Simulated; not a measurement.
Reaction (formal exchange of groups at a Ge–Cl bond): `N#[C][Ge]([F])([F])[Cl]` + `C#N` → `N#[C][Ge]([F])([F])[C]#N` + HCl

Gas-phase electronic energies from the program, PBE0-D4/def2-TZVP geometries. CCSD(T)/CBS adds triple-zeta CCSD(T) − MP2 to the extrapolated MP2 energy (def2 sets, frozen cores). This one scheme is used for every species. Functionals use def2-TZVPP. B3LYP here is the variant with VWN-RPA as its local correlation; programs differ in this. HSE06 is defined as in plane-wave codes. For Ge outer-core shells are correlated without core-valence functions, which leaves a few kJ/mol of doubt a bond. Scalar relativity is left out up to krypton.

| level | ΔE (kJ/mol) | difference from CCSD(T)/CBS |
| --- | --- | --- |
| PBE0-D4 | 74.3 | 3.4 |
| B3LYP-D4 | 74.1 | 3.2 |
| r2SCANh-D4 | 76.7 | 5.8 |
| BHLYP-D4 | 77.0 | 6.1 |
| B2PLYP | 71.7 | 0.8 |
| PBE | 72.4 | 1.5 |
| BLYP | 71.9 | 1.0 |
| PBE0 | 74.1 | 3.2 |
| r2SCAN0 | 77.4 | 6.5 |
| HSE06 | 74.2 | 3.3 |
| MP2/def2-SVP | 68.8 | -2.1 |
| SCS-MP2/def2-TZVPP | 66.2 | -4.7 |
| HF/def2-QZVPP | 78.4 | 7.5 |
| MP2/def2-QZVPP | 70.4 | -0.5 |
| MP2/CBS(def2) | 72.6 | 1.7 |
| CCSD/CBS(def2) | 71.7 | 0.8 |
| CCSD(T)/CBS | 70.9 | 0 |

Largest T1 diagnostic among the species: 0.014.

In def2-TZVPP, CCSD(T) changes the Hartree–Fock value by −12.5 kJ/mol (the triples alone add −0.8 kJ/mol) and MP2 changes it by −10.8 kJ/mol. Leaving LDA and LC-ωPBE aside and taking each functional with its dispersion term where it has one, the values, not all of them listed here, spread over 5.6 kJ/mol, from B2PLYP to r2SCAN0-D4.

CCSD(T)/CBS has its own doubt, a few kJ/mol and more with outer-core shells, so smaller differences from it don't rank the levels.

Wall times of runs on species here (2 to 7 atoms): PBE0-D4/def2-TZVPP single point (4 runs), 0.2 to 2.1 s each on 2 to 4 threads; r2SCAN0-D4/def2-TZVPP single point (4 runs), 0.55 to 3.1 s each on 2 to 4 threads; CCSD(T)/def2-QZVPP single point (2 runs), 0.95 to 3.6 s each on 2 threads; PBE0-D4/def2-TZVP vibrational analysis (4 runs), 1.5 s to 1.7 min each on 2 to 4 threads. They ran on Intel Xeon 6975P-C or Intel Xeon Platinum 8488C (where recorded). Some hosts were shared with other jobs. The program was a development build.
